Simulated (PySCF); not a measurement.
Numbering as in the mapped SMILES `[F:1][B:2]([F:3])[CH2:4][B:5]([F:6])[F:7]`; H(Xn) means a hydrogen on atom n.

Geometry: PBE0-D3(BJ)/def2-SVP; GIAO absolute shieldings from PySCF, gas phase, non-relativistic, averaged over equivalent atoms.

At PBE0/cc-pVDZ (108 basis functions, 5.7 s wall time on 1 thread of an Arm Neoverse V2, shared host):
```
      atoms  σ (ppm)
F1/F3/F6/F7    250.0
      B2/B5     88.5
         C4    193.1
      H(C4)    30.80
```

Question: What do these become at PBE0/IGLO-III?

Answer: 
```json
{"atoms": "F1/F3/F6/F7", "σ at PBE0/IGLO-III": "240.7", "change": "-9.3"}
{"atoms": "B2/B5", "σ at PBE0/IGLO-III": "72.0", "change": "-16.5"}
{"atoms": "C4", "σ at PBE0/IGLO-III": "180.3", "change": "-12.8"}
{"atoms": "H(C4)", "σ at PBE0/IGLO-III": "30.30", "change": "-0.50"}
```

The largest change is at B2/B5 (boron bonded to C, 2 F). Cost: 265 basis functions, 19 s wall time on 1 thread of an Arm Neoverse V2, shared host.

A carbon bonded to boron is broadened by the quadrupolar boron nucleus and is often missing from a measured spectrum.
